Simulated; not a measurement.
Kinetic energies: the exact non-interacting value of the Kohn-Sham orbitals and orbital-free approximations, in hartree. Species: Ra [Rn] 7s2; Ac2+ [Rn] 7s1; Ca [Ar] 4s2. All-electron calculation, non-relativistic Kohn-Sham, exchange-only PBE, spin-polarised, spherical densities, point nucleus. Program: a radial shooting solver on a logarithmic mesh with Libxc functionals. Every spin shell is full or empty, so the densities are truly spherical. Functionals are evaluated on that one density, not self-consistently.

| functional | Ra | Ac2+ | Ca |
|---|---|---|---|
| exact | 23092.7 | 23720.0 | 676.576 |
| Thomas-Fermi | 22063 | 22666 | 629.57 |
| von Weizsacker | 7916.2 | 8101.2 | 383.34 |
| TF + vW | 29979 | 30767 | 1012.9 |
| TF + vW/9 | 22942 | 23566 | 672.16 |
| TF + vW/5 | 23646 | 24286 | 706.24 |
| LC94 | 23102 | 23730 | 677.13 |
| APBEK | 23107 | 23735 | 677.92 |
| revAPBEK | 23137 | 23765 | 680.04 |
| Perdew 92 | 22944 | 23567 | 672.25 |
| Thakkar | 22910 | 23532 | 675.16 |
| Pearson | 22909 | 23532 | 667.04 |
| LKT | 26640 | 27349 | 865.44 |
| PG1 | 25856 | 26546 | 828.22 |
| DePristo-Kress | 23050 | 23676 | 676.63 |
| Ernzerhof | 22988 | 23613 | 675.68 |

Time and hardware: 3 timed runs behind this took 0.13 to 0.29 s of wall time each, on one thread (processor not recorded).
